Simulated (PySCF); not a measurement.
Trend along the halogens: MFr molecules

MP2 with triple-zeta basis sets in PySCF, for the lowest determinant that a PBE0 search found; no spin–orbit coupling. De refers to high-spin ground-configuration atoms.

```json
{"M": "F", "basis": "cc-pVTZ-X2C/cc-pVTZ-DK", "reference, frozen orbitals": "RHF, 35", "state (unpaired electrons)": "singlet (closed shell)", "Re (Å)": "2.407", "ωe (cm⁻¹)": "358", "De (eV)": "5.14"}
{"M": "Br", "basis": "cc-pVTZ-X2C/cc-pVTZ-DK", "reference, frozen orbitals": "RHF, 43", "state (unpaired electrons)": "singlet (closed shell)", "Re (Å)": "3.139", "ωe (cm⁻¹)": "137", "De (eV)": "3.95"}
```

**Question.** The row for M = Cl is missing. Estimate Re, ωe and De as the mean of the rows for F and Br, and compare with the calculation.

**Answer.** The means are 2.773 Å, 248 cm⁻¹ and 4.54 eV. RHF-MP2 in cc-pVTZ-X2C/cc-pVTZ-DK gives FrCl as a singlet (closed shell) with Re = 2.977 Å, ωe = 203 cm⁻¹, De = 4.28 eV, so the estimate is off by -20.4 pm, +22 % and +0.27 eV.

Correlated steps freeze the inner cores (35 to 43 orbitals); shallow outer-core shells are correlated. Spin–orbit coupling is left out, which matters for elements this heavy, above all for dissociation energies. Where the molecule has an RHF reference, its open-shell atoms are computed with UHF.
